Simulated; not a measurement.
Vertical singlet–triplet gap (eV) of eight compounds of closed-shell metals: PBE beside PBE0, computed with an electronic-structure code for isolated molecules in the bases named; differences from unrounded values. The eight are the first of their class met in an unordered collection, after screening for sound electronic states; none was chosen by its value. Functionals give these values as differences of separate SCF runs (ΔSCF), EOM-CCSD as a root; each molecule has one DFT geometry for both levels.

| molecule | basis | PBE0 |
|---|---|---|
| AlClH4O2Si, SMILES [SiH2]([Al]([OH])[OH])Cl | def2-SVPD | 4.77 |
| Ga(H)(OH)2(OH2) (GaH₅O₃), SMILES O.[OH][GaH][OH] (of its parts, which are bonded in the computed structure), neutral, multiplicity 1 | def2-SVPD | 6.57 |
| CH5AlFNO, SMILES [Al]([F])([NH]C)[OH] | def2-SVPD | 4.91 |
| Al(H)2(Cl)(MeCN) (C2H5AlClN), SMILES CC#N.[AlH2][Cl] (of its parts, which are bonded in the computed structure), neutral, multiplicity 1 | def2-SVPD | 5.69 |
| C₂H₃AlClF, SMILES C=[CH][Al]([F])[Cl] | def2-SVPD | 3.86 |
| Al(All)(H)2 (C3H7Al), SMILES C(=C)[CH2][AlH2] | def2-SVPD | 3.76 |
| Al2(mu-OH)2(H)4 (Al2H6O2), SMILES [AlH2][OH].[AlH2][OH] (of the two monomers; the molecule is their bridged dimer), neutral, multiplicity 1 | def2-SVPD | 5.71 |
| Al(Me)(OH)(SeH) (CH₅AlOSe), SMILES [SeH][Al]([CH3])[OH] | def2-SVPD | 5.13 |

Q: Estimate the PBE values and say how PBE differs from PBE0 over the set. (The exact figures need the calculation; the answer reports its results.)

A: 
```json
[
 {"molecule": "AlClH4O2Si, SMILES [SiH2]([Al]([OH])[OH])Cl", "PBE": "4.55", "difference": "-0.22"},
 {"molecule": "Ga(H)(OH)2(OH2) (GaH₅O₃), SMILES O.[OH][GaH][OH] (of its parts, which are bonded in the computed structure), neutral, multiplicity 1", "PBE": "5.88", "difference": "-0.69"},
 {"molecule": "CH5AlFNO, SMILES [Al]([F])([NH]C)[OH]", "PBE": "4.66", "difference": "-0.26"},
 {"molecule": "Al(H)2(Cl)(MeCN) (C2H5AlClN), SMILES CC#N.[AlH2][Cl] (of its parts, which are bonded in the computed structure), neutral, multiplicity 1", "PBE": "5.13", "difference": "-0.56"},
 {"molecule": "C₂H₃AlClF, SMILES C=[CH][Al]([F])[Cl]", "PBE": "4.03", "difference": "0.17"},
 {"molecule": "Al(All)(H)2 (C3H7Al), SMILES C(=C)[CH2][AlH2]", "PBE": "3.78", "difference": "0.02"},
 {"molecule": "Al2(mu-OH)2(H)4 (Al2H6O2), SMILES [AlH2][OH].[AlH2][OH] (of the two monomers; the molecule is their bridged dimer), neutral, multiplicity 1", "PBE": "4.93", "difference": "-0.79"},
 {"molecule": "Al(Me)(OH)(SeH) (CH₅AlOSe), SMILES [SeH][Al]([CH3])[OH]", "PBE": "4.97", "difference": "-0.15"}
]
```
PBE lies below PBE0 in 6 and above it in 2 of the eight; the mean signed difference is -0.31 and the largest -0.79 eV.
